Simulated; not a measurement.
Q: All-electron atom: neutral hassium in [Rn] 5f13 6d5 7s2 7p2 (not the ground configuration). All-electron calculation, scalar-relativistic Kohn-Sham, r2SCAN, spin-unpolarised, spherical densities, finite nucleus; meta-GGA in the generalised Kohn-Sham scheme; Fermi nuclear charge, rms radius 5.97 fm (estimated from 0.836 A^(1/3) + 0.57 fm). Program: a radial shooting solver on a logarithmic mesh with Libxc functionals. Some entries of the table are withheld. Estimate them.

orbital,occ.,eigenvalue (Ry),<r> (bohr),<1/r> (bohr^-1)
1s,2,-12812.05,0.01051,170.6
2s,2,-2565.979,0.04407,40.33
2p,6,-1977.067,0.04358,29.85
3s,2,-682.5501,0.1146,14.51
3p,6,-524.1423,0.1231,11.66
3d,10,-420.0261,0.1133,10.55
4s,2,-192.0511,0.2448,(1)
4p,6,-140.6001,0.2716,5.278
4d,10,-100.7563,0.2806,4.732
4f,14,-62.69340,0.2679,4.376
5s,2,-48.54424,0.4888,(2)
5p,6,-31.72839,0.5601,2.473
5d,10,-17.44237,0.6349,2.109
6s,2,-8.70337,1.018,1.333
6p,6,-4.30508,1.266,1.034
5f,13,-4.23552,0.7872,1.653
7s,2,-0.90253,2.560,0.4988
6d,5,-0.88653,1.845,0.6994
7p,2,-0.23140,(3),0.3236

A: 
(1) 4s <1/r> (bohr^-1): 6.351
(2) 5s <1/r> (bohr^-1): 2.973
(3) 7p <r> (bohr): 3.880

Run time: the run behind this took 0.22 s of wall time on one thread (processor not recorded).
